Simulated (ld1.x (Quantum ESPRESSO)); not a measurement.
**Which change was made? (Am, TM)**

ld1.x (Quantum ESPRESSO) 7.5 input, shortened:

```
&input
   title='Am', zed=95., rel=1, dft='PBESOL', iswitch=3,
   config='[Rn] 5f7 6d0 7s1.5 7p0.5'
 /
 &inputp
   pseudotype=2, tm=.true., lloc=0,
   nlcc=.true., new_core_ps=.true., rcore=0.55
 /
4
7P  2  1   0.50   0.00  3.55  3.55  0.0
6D  3  2   0.00   0.00  4.20  4.20  0.0
5F  4  3   7.00   0.00  1.10  1.10  0.0
7S  1  0   1.50   0.00  2.95  2.95  0.0
 &test
   configts(1)='5f7 6d0 7s1.5 7p0.5'
 /
```

Cutoffs, loose and tight: the cutoffs (Ry, on a coarse ladder) from which the occupation-weighted sum of valence levels, in a spherical-Bessel basis at the reference potential, stays within 10 and 1 mRy of its value at 400 Ry. They do not see the model core or the augmentation charge, which bear on the density cutoff. Test errors are all-electron minus pseudo excitation energies from the reference, over the configurations 5f7 6d0 7s2 7p0; 5f7 6d0 7s1 7p0; 5f7 6d0 7s0 7p0; 5f6 6d1 7s2 7p0; 5f7 6d0 7s1 7p1; 5f7 6d0 7s0 7p1; 5f7 6d0 7s0 7p2; variants that change the core or the reference have their own tests. The largest error is taken over the tests solved by every variant that gives reliable tests at all, those not shown here included: 5f6 6d1 7s2 7p0; 5f7 6d0 7s0 7p0; 5f7 6d0 7s0 7p1; 5f7 6d0 7s0 7p2; 5f7 6d0 7s1 7p1.

The base gives: outcome: generated; cutoff, loose: 160 Ry; cutoff, tight: 200 Ry; bound ghosts: none; largest test error (meV): -611.

(1) After one change the result is: outcome: failed: run_pseudo: Errors in PS-KS equation. Which change was it?
A. type PAW; waves now 7s (bound): rcut 2.55, rcutus 2.95 bohr; 7s channel at 0.05 Ry: rcut 2.55, rcutus 2.95 bohr; 7p (bound): rcut 3.10, rcutus 3.55 bohr; 7p channel at 1.2 Ry: rcut 3.10, rcutus 3.55 bohr; 6d (bound): rcut 3.65, rcutus 4.20 bohr; 6d channel at 2.7 Ry: rcut 3.65, rcutus 4.20 bohr; 5f (bound): rcut 0.95, rcutus 1.10 bohr; 5f channel at 0.45 Ry: rcut 0.95, rcutus 1.10 bohr; local potential all-electron potential smoothed inside 1.35 bohr (lloc = -1); augmentation PSQ, radius 0.70 bohr
B. core [Xe] 4f14 5d10, valence charge 17; reference 5f7 6s2 6p6 6d1 7s1 7p0; waves now 6s (bound): rc 1.75 bohr; 6p (bound): rc 0.65 bohr; 6d (bound): rc 4.20 bohr; 5f (bound): rc 1.05 bohr; local potential all-electron potential smoothed inside 0.80 bohr (lloc = -1); core correction Bessel-smoothed model core, default radius (core density twice the valence density)
C. wave 5f (bound): rc 1.10 bohr becomes 5f (bound): rc 1.60 bohr

Results:

(1) B. The others give: type PAW; waves now 7s (bound): rcut 2.55, rcutus 2.95 bohr; 7s channel at 0.05 Ry: rcut 2.55, rcutus 2.95 bohr; 7p (bound): rcut 3.10, rcutus 3.55 bohr; 7p channel at 1.2 Ry: rcut 3.10, rcutus 3.55 bohr; 6d (bound): rcut 3.65, rcutus 4.20 bohr; 6d channel at 2.7 Ry: rcut 3.65, rcutus 4.20 bohr; 5f (bound): rcut 0.95, rcutus 1.10 bohr; 5f channel at 0.45 Ry: rcut 0.95, rcutus 1.10 bohr; local potential all-electron potential smoothed inside 1.35 bohr (lloc = -1); augmentation PSQ, radius 0.70 bohr → outcome: failed: new_paw_hamiltonian: negative rho | wave 5f (bound): rc 1.10 bohr becomes 5f (bound): rc 1.60 bohr → outcome: generated; cutoff, loose: 110 Ry; cutoff, tight: 140 Ry; bound ghosts: none; largest test error (meV): -586.

Timing: 4 timed runs behind this (2 unconverged or failed) lasted 0.21 to 2 s of wall time each, on one thread (processor not recorded).
